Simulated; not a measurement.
Dispersion coefficients C6 (hartree bohr^6) between ground-configuration atoms and ions, from the Casimir-Polder integral (3/pi) of alpha_A(iw) alpha_B(iw). All-electron calculation, scalar-relativistic Kohn-Sham, LB94 model potential, spin-polarised, spherical densities, finite nucleus; open shells are filled with parallel spins first (spin-orbit coupling, left out, can overturn this in heavy ions); Fermi nuclear charge, rms radius of each element as measured or else 0.836 A^(1/3) + 0.57 fm. Program: a radial shooting solver on a logarithmic mesh with Libxc functionals. Response by self-consistent Sternheimer equations with the Hartree and adiabatic LDA kernel, the relativistic mass of each level held fixed and spin-orbit coupling left out. For heavy and open-shell atoms this level of theory can miss by tens of per cent.

\begin{tabular}{lrrrrrrrr}
C6 & Pt & Au+ & Hg2+ & Tl3+ & Pb4+ & Bi5+ & At7+ & Rn8+ \\ \hline
Pt & 283.2 &  &  &  &  &  &  &  \\
Au+ & 157.0 & 93.25 &  &  &  &  &  &  \\
Hg2+ & 110.4 & 67.97 & 50.48 &  &  &  &  &  \\
Tl3+ & 82.48 & 52.07 & 39.23 & 30.82 &  &  &  &  \\
Pb4+ & 64.18 & 41.31 & 31.46 & 24.94 & 20.33 &  &  &  \\
Bi5+ & 51.48 & 33.63 & 25.84 & 20.63 & 16.92 & 14.15 &  &  \\
At7+ & 35.34 & 23.59 & 18.36 & 14.83 & 12.27 & 10.35 & 7.675 &  \\
Rn8+ & 29.99 & 20.18 & 15.79 & 12.81 & 10.64 & 9.005 & 6.713 & 5.885 \\
\end{tabular}

Static polarisabilities (bohr^3): Pt ([Xe] 4f14 5d9 6s1) 30.89, Au+ ([Xe] 4f14 5d10) 12.61, Hg2+ ([Xe] 4f14 5d10) 7.703, Tl3+ ([Xe] 4f14 5d10) 5.243, Pb4+ ([Xe] 4f14 5d10) 3.820, Bi5+ ([Xe] 4f14 5d10) 2.917, At7+ ([Xe] 4f14 5d10) 1.869, Rn8+ ([Xe] 4f14 5d10) 1.548. The combination rule 2 Ca Cb / ((alpha_b/alpha_a) Ca + (alpha_a/alpha_b) Cb) gives 67.44 for Hg2+-Au+, against 67.97 from the integral.

Cost: 8 timed runs behind this needed 1.9 to 2.1 s of wall time each (median 1.9 s), on one thread (processor not recorded).
